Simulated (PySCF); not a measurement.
Isomers of C4H6O4. Method used: PBE0-D3(BJ)/def2-SVP geometry optimisation, gas phase in PySCF. One conformer each; no zero-point energy, no entropy. No frequencies were run at this level. Point groups hold within 0.08 Å.

Problem. Order them by energy at this level, lowest first, and give relative energies in kJ/mol.
A. `[O:1]=[CH:2][O:3][CH:4]1[O:5][CH2:6][CH2:7][O:8]1` with O1–C2–O3–C4 -1°, C2–O3–C4–O5 -94°, O3–C4–O5–C6 -91°, C4–O5–C6–C7 -8°, O5–C6–C7–O8 -12°, C6–C7–O8–C4 28°
B. `[CH3:1][O:2][C:3](=[O:4])[C:5](=[O:6])[O:7][CH3:8]` with C1–O2–C3–O4 0°, O2–C3–C5–O6 1°, C3–C5–O7–C8 180° (dimethyl oxalate)

Solution. B (0.0), A (26.4).

```json
{"SMILES": "COC(=O)C(=O)OC", "E (Eh)": "-456.10286", "E rel (kJ/mol)": "0.0", "dipole (D)": "0.04", "point group": "–", "A, B, C (MHz)": "5390, 1252, 1030"}
{"SMILES": "O=COC1OCCO1", "E (Eh)": "-456.09280", "E rel (kJ/mol)": "26.4", "dipole (D)": "3.54", "point group": "C1", "A, B, C (MHz)": "5264, 1437, 1320"}
```

Problem. As an exercise, what shares would exp(−E/RT) give at 1000 K from these electronic energies alone (no entropy, no degeneracies)?

Solution. RT = 8.314 kJ/mol: COC(=O)C(=O)OC 96.0 %, O=COC1OCCO1 4.0 %.

Timing: of two timed runs behind this (PBE0-D3(BJ)/def2-SVP geometry optimisation; inputs of 14 atoms), the shorter needed 79 s of wall time and the longer 1.7 min, on one thread of Arm Neoverse V1 or Intel Xeon Platinum 8488C. The hosts were shared with other jobs.
